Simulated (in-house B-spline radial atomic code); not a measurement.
RPA and G0W0 on wB97X: neutral radium

Configuration [Rn] 7s2, mean-field start wB97X. Computed with a B-spline radial code for spherical atoms: all electrons, scalar-relativistic (spin-free one-electron X2C), finite nucleus, each spin shell either full or empty, empty states to l = 9 with an (l + 1/2)⁻⁴ tail; G0W0 by contour deformation at full frequency.

Without the two-electron picture change, the correlation of inner shells comes somewhat too large for so heavy an element.

Command:
```bash
python run_gw.py task.json out
```
Settings (radii: box in bohr, nucleus in fm):
```
Z                        88
electrons                88
configuration            [Rn] 7s2
hamiltonian              x2c
method                   wb97x
lmax                     9
rms_radius               5.7211
spin_polarised           False
box_radius               40
intervals                72
ion_configuration        [Rn] 7s1
```

Cost of the run: 37 s on 1 thread of Arm Neoverse N1, on a shared host.

Energies (hartree):

| term | value |
| --- | --- |
| mean-field total | -24982.93833 |
| Hartree-Fock functional on these orbitals | -24974.60012 |
| direct second order | -8.6375 |
| second-order exchange | 2.1264 |
| SOSEX correction | 2.0162 |

(1) What is the RPA correlation energy, and what remains with SOSEX?

Quasi-particle levels (eV):

| level | occupied | mean field | Σx - vxc | Σc | QP weight | G0W0 |
| --- | --- | --- | --- | --- | --- | --- |
| 7s | yes | -5.212 | 0.85 | ? | ? | ? |

G0W0 = mean field + (Σx - vxc) + Σc, with Σc (partial-wave tail included) taken at the quasi-particle energy. Only the outer levels were computed. Levels of low weight are left out.

(2) Where does G0W0 put 7s?

(3) What does it cost to remove one electron (to [Rn] 7s1) by differences of total energies, each species on its own start (correlation terms add to the Hartree-Fock functional)?

Answers

(1) RPA gives -7.671 hartree (-2.37 eV per electron); RPA + SOSEX gives -5.6548, and the second-order doubles -6.511 hartree (no singles). SOSEX takes back 26 % of the RPA value.

(2) At -5.408 eV, with Σc = -1.05 eV and a quasi-particle weight of 0.940. The tabulated removal energy is 5.278 eV (NIST, measured); the calculation leaves out spin-orbit coupling, Breit and QED terms, and what these don't explain is the method's own error.

(3) wB97X 5.483 eV, Hartree-Fock functional 4.313 eV, + RPA 5.220 eV, + RPA + SOSEX 5.019 eV, + second order 5.413 eV. Tabulated: 5.278 eV (NIST, measured); the calculation leaves out spin-orbit coupling, Breit and QED terms, and what these don't explain is the method's own error.
